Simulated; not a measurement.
Cu(C2H4)F (C₂H₄CuF), 8 atoms. Hardware: 2 threads of Arm Neoverse V1 on a shared host.

Correlated methods freeze 12 core orbitals.

Problem. How many basis functions does each of these runs have, and roughly what does it cost? PBE0-D4/def2-SVP, charge 0 singlet, energy with a search over starts; HSE06-D4/def2-TZVP, charge 0 singlet, energy, from earlier orbitals; PBE0-D4/def2-TZVP, charge 1 doublet at the geometry of the charge 0 singlet, energy, from earlier orbitals; CCSD(T)/def2-TZVPP, charge 0 singlet, energy, from earlier orbitals; PBE-D4/def2-TZVP, charge 0 singlet, energy, from earlier orbitals; PBE0-D4/def2-SVP, charge -1 doublet at the geometry of the charge 0 singlet, energy with a search over starts; B3LYP-D4/def2-SVP, charge 0 singlet, relaxation, 8 steps; BLYP-D4/def2-TZVP, charge 0 singlet, energy, from earlier orbitals; PBE-D4/def2-TZVP, charge 0 triplet at the geometry of the charge 0 singlet, energy, from earlier orbitals; PBE0-D4/def2-TZVPD, charge 0 singlet, energy, from earlier orbitals; PBE-D4/def2-TZVP, charge 1 doublet at the geometry of the charge 0 singlet, energy, from earlier orbitals; r2SCAN-D4/def2-TZVP, charge 1 doublet at the geometry of the charge 0 singlet, energy, from earlier orbitals.

Solution. Other jobs shared the machine, so times can vary by a factor of up to 3. A dash marks memory too small to be measured apart from the calling script's.

```json
{"run": "BLYP-D4/def2-TZVP, charge 0 singlet, energy, from earlier orbitals", "functions": "162", "fitting or Cholesky vectors": "1145", "wall time": "2.6 s", "peak host memory (GiB)": "–"}
{"run": "PBE0-D4/def2-SVP, charge 0 singlet, energy with a search over starts", "functions": "93", "fitting or Cholesky vectors": "979", "wall time": "2.6 s", "peak host memory (GiB)": "–"}
{"run": "PBE-D4/def2-TZVP, charge 0 singlet, energy, from earlier orbitals", "functions": "162", "fitting or Cholesky vectors": "1145", "wall time": "2.9 s", "peak host memory (GiB)": "–"}
{"run": "HSE06-D4/def2-TZVP, charge 0 singlet, energy, from earlier orbitals", "functions": "162", "fitting or Cholesky vectors": "1234", "wall time": "4.4 s", "peak host memory (GiB)": "–"}
{"run": "PBE0-D4/def2-TZVPD, charge 0 singlet, energy, from earlier orbitals", "functions": "198", "fitting or Cholesky vectors": "1297", "wall time": "4.8 s", "peak host memory (GiB)": "–"}
{"run": "PBE0-D4/def2-SVP, charge -1 doublet at the geometry of the charge 0 singlet, energy with a search over starts", "functions": "93", "fitting or Cholesky vectors": "980", "wall time": "5.5 s", "peak host memory (GiB)": "–"}
{"run": "PBE-D4/def2-TZVP, charge 1 doublet at the geometry of the charge 0 singlet, energy, from earlier orbitals", "functions": "162", "fitting or Cholesky vectors": "1145", "wall time": "8.5 s", "peak host memory (GiB)": "–"}
{"run": "PBE-D4/def2-TZVP, charge 0 triplet at the geometry of the charge 0 singlet, energy, from earlier orbitals", "functions": "162", "fitting or Cholesky vectors": "1145", "wall time": "10 s", "peak host memory (GiB)": "–"}
{"run": "PBE0-D4/def2-TZVP, charge 1 doublet at the geometry of the charge 0 singlet, energy, from earlier orbitals", "functions": "162", "fitting or Cholesky vectors": "1234", "wall time": "19 s", "peak host memory (GiB)": "0.71"}
{"run": "B3LYP-D4/def2-SVP, charge 0 singlet, relaxation, 8 steps", "functions": "93", "fitting or Cholesky vectors": "1064", "wall time": "26 s", "peak host memory (GiB)": "–"}
{"run": "r2SCAN-D4/def2-TZVP, charge 1 doublet at the geometry of the charge 0 singlet, energy, from earlier orbitals", "functions": "162", "fitting or Cholesky vectors": "1145", "wall time": "1.7 min", "peak host memory (GiB)": "–"}
{"run": "CCSD(T)/def2-TZVPP, charge 0 singlet, energy, from earlier orbitals", "functions": "213", "fitting or Cholesky vectors": "1342", "wall time": "2.9 min", "peak host memory (GiB)": "3.1"}
```
